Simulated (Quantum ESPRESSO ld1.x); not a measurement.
All-electron atom: Np72+ in [Ar] 3d3. All-electron calculation, Dirac Kohn-Sham, LDA (Slater exchange, Perdew-Zunger correlation), spin-unpolarised, spherical densities, point nucleus; open shells are shared between the two j in proportion to 2j + 1. Program: ld1.x of Quantum ESPRESSO 7.5.

Unscreened Slater integrals over Kohn-Sham orbitals (hartree). Large and small components are both included.

integral,value
"F0(3d5/2,3d5/2)",7.0464
"F2(3d5/2,3d5/2)",3.6584
"F4(3d5/2,3d5/2)",2.3706
"F0(3d5/2,3d3/2)",7.1754
"F2(3d5/2,3d3/2)",3.6946
"G2(3d5/2,3d3/2)",3.5719
"G4(3d5/2,3d3/2)",2.3127
"F0(3d5/2,3p3/2)",6.5068
"F2(3d5/2,3p3/2)",3.0907
"G1(3d5/2,3p3/2)",3.1678
"G3(3d5/2,3p3/2)",2.1520
"F0(3d5/2,3p1/2)",6.9412
"G3(3d5/2,3p1/2)",2.4801
"F0(3d5/2,3s1/2)",6.6859
"G2(3d5/2,3s1/2)",2.7317
"F0(3d3/2,3d3/2)",7.3155
"F2(3d3/2,3d3/2)",3.7438
"F0(3d3/2,3p3/2)",6.6079
"F2(3d3/2,3p3/2)",3.0706
"G1(3d3/2,3p3/2)",3.0637
"G3(3d3/2,3p3/2)",2.0793
"F0(3d3/2,3p1/2)",7.0673
"G1(3d3/2,3p1/2)",3.8331
"F0(3d3/2,3s1/2)",6.7936
"G2(3d3/2,3s1/2)",2.6748
"F0(3p3/2,3p3/2)",6.2044
"F2(3p3/2,3p3/2)",3.0613
"F0(3p3/2,3p1/2)",6.5513
"G2(3p3/2,3p1/2)",3.0101
"F0(3p3/2,3s1/2)",6.3398
"G1(3p3/2,3s1/2)",4.0621
"F0(3p1/2,3p1/2)",6.9972
"F0(3p1/2,3s1/2)",6.7199
"G1(3p1/2,3s1/2)",4.0839
"F0(3s1/2,3s1/2)",6.5031

Run time: the calculation behind this took 0.88 s (wall time) on one thread (processor not recorded).
